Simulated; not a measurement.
Species: U XLV. Configuration: [Kr] 4d10 4f2.

Calculated with a radial shooting solver on a logarithmic mesh with Libxc functionals: scalar-relativistic Kohn-Sham, PBE, spin-polarised, spherical densities, finite nucleus; open shells are filled with parallel spins first (spin-orbit coupling, left out, can overturn this in heavy ions); Fermi nuclear charge, rms radius 5.8571 fm.

Energy parts (hartree):
| part | energy |
|---|---|
| total | -26748.6643 |
| kinetic | 31615.3971 |
| electron-nucleus | -64197.8795 |
| Hartree | 6225.9088 |
| exchange-correlation | -392.0906 |

Orbitals (lengths in bohr, moments of r in powers of bohr):
orbital  occ.  eigenvalue (hartree)      <r^2>
1s down     1             -4330.935  0.0002620
1s up       1             -4330.935  0.0002620
2s up       1             -867.5620   0.003913
2s down     1             -867.5571   0.003913
2p up       3             -733.2873   0.003496
2p down     3             -733.2829   0.003496
3s up       1             -271.3014    0.02479
3s down     1             -271.1677    0.02477
3p up       3             -233.8599    0.02644
3p down     3             -233.7184    0.02642
3d up       5             -201.6388    0.02193
3d down     5             -201.5303    0.02190
4s up       1             -114.9878     0.1040
4s down     1             -114.8076     0.1041
4p up       3             -101.7946     0.1167
4p down     3             -101.6294     0.1168
4d up       5             -89.16077     0.1190
4d down     5             -88.99428     0.1192
4f up       2             -77.13262     0.1019
4f down     0             -76.92902     0.1022
5s up       0             -62.50150     0.3257
5s down     0             -62.42182     0.3262
5p up       0             -56.88507     0.3663
5p down     0             -56.81378     0.3668

The highest occupied level is 4f up at -2098.9 eV. The density falls to 0.001 e/bohr^3 at r = 0.93 bohr. The electron density at the nucleus is 6.759e+06 e/bohr^3 (large components only). Summed over all electrons, <r^2> = 2.760 bohr^2, which gives a Langevin (diamagnetic) susceptibility term of -2.19 x 10^-6 cm^3/mol. The spin density at the nucleus is -38.30 e/bohr^3 (1s 0.11, 2s -9.74, 3s -95.84, 4s 67.17).

The run behind this needed 0.22 s (wall time) on one thread (processor not recorded).
